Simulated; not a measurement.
`FC[CH](Cl)[GeH3]` + H₂ → `C[CH](Cl)[GeH3]` + H–F  (hydrogenolysis of a C–F bond)

Program: an electronic-structure code. Geometries: PBE0-D4/def2-TZVP. ΔE: electronic, gas phase. CCSD(T)/CBS is the MP2 limit (def2-TZVPP, def2-QZVPP) plus CCSD(T) − MP2 in def2-TZVPP, frozen cores. This one scheme is used for every species. DFT in def2-TZVPP. B3LYP here is the variant with VWN-RPA as its local correlation; programs differ in this. For Ge outer-core shells are correlated without core-valence functions, which leaves a few kJ/mol of doubt a bond. Scalar relativity is left out up to krypton. Each species was taken in one conformer, which may not be the lowest.

| level | ΔE (kcal/mol) | difference from CCSD(T)/CBS |
| --- | --- | --- |
| PBE-D4 | -23.0 | 3.2 |
| r2SCAN-D4 | -22.7 | 3.5 |
| PBE0-D4 | -24.7 | 1.5 |
| B3LYP-D4 | -23.2 | 3.0 |
| ωB97X-V | -22.8 | 3.4 |
| ωB97M-V | -23.5 | 2.7 |
| PBE | -23.2 | 3.0 |
| r2SCAN | -22.8 | 3.4 |
| PBE0 | -24.9 | 1.3 |
| HF/def2-TZVPP | -25.1 | 1.1 |
| SCS-MP2/def2-TZVPP | -25.6 | 0.6 |
| CCSD/def2-TZVPP | -25.9 | 0.3 |
| CCSD(T)/def2-TZVPP | -25.3 | 0.9 |
| HF/def2-QZVPP | -25.1 | 1.1 |
| SCS-MP2/def2-QZVPP | -26.2 | 0.0 |
| CCSD/CBS(def2) | -26.7 | -0.5 |
| CCSD(T)/CBS | -26.2 | 0 |

Largest T1 diagnostic among the species: 0.011.

From PBE to PBE0 (25 % exact exchange), in def2-TZVPP and without D4, ΔE moves by −1.7 kcal/mol.

CCSD(T)/CBS has its own doubt, a few kJ/mol and more with outer-core shells, so smaller differences from it don't rank the levels.

Wall-clock times of runs on species here (2 to 11 atoms): B97M-V/def2-TZVPP single point (2 runs), 0.15 to 0.45 s each on 2 threads; MP2/def2-QZVPP single point (2 runs), 6 to 23 s each on 2 to 4 threads, plus one NVIDIA H100 GPU for one of the runs. They ran on AMD EPYC 7R13 or Arm Neoverse V2 (where recorded). Some hosts and some GPUs were shared, and the program was a development build.
